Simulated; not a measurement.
**MP2, SCS-MP2 and SOS-MP2 from spin components**

System: CF₄ (SMILES FC(F)(F)F), singlet, at a GFN2-xTB geometry. Level: the program with MP2/pcseg-0. Sums are taken with unrounded values, so a last digit can differ.

Input for the program:
Input:
```yaml
crystal:
  periodic: [false, false, false]
  atoms:
    - {symbol: C, position_ang: [0.00000000, 0.00000000, -0.00000000]}
    - {symbol: F, position_ang: [0.76156680, 0.76669051, 0.74768414]}
    - {symbol: F, position_ang: [-0.74940203, -0.75691441, 0.76961488]}
    - {symbol: F, position_ang: [-0.76791520, 0.75064431, -0.75740957]}
    - {symbol: F, position_ang: [0.75575043, -0.76042041, -0.75988945]}
basis:
  gaussian:
    orbitals: pcseg-0.json
magnetization: {spin_polarized: false}
correlation: {method: mp2}
```
The basis file holds pcseg-0 in the JSON format of the Basis Set Exchange.

It gave an SCF energy of -434.326016 Eh, a same-spin correlation energy of -0.156654 Eh and an opposite-spin one of -0.423734 Eh.

Task: Work out the MP2, SCS-MP2 (6/5 and 1/3) and SOS-MP2 (1.3 and 0) correlation and total energies.

Result: MP2: -0.423734 + (-0.156654) = -0.580388 Eh, total -434.906404 Eh, as the program printed. SCS-MP2: 1.2 × (-0.423734) + (-0.156654)/3 = -0.560699 Eh, total -434.886715 Eh. SOS-MP2: 1.3 × (-0.423734) = -0.550854 Eh, total -434.876871 Eh. Opposite spins carry 73 % of the MP2 correlation; same-spin pairs are already kept apart by exchange.
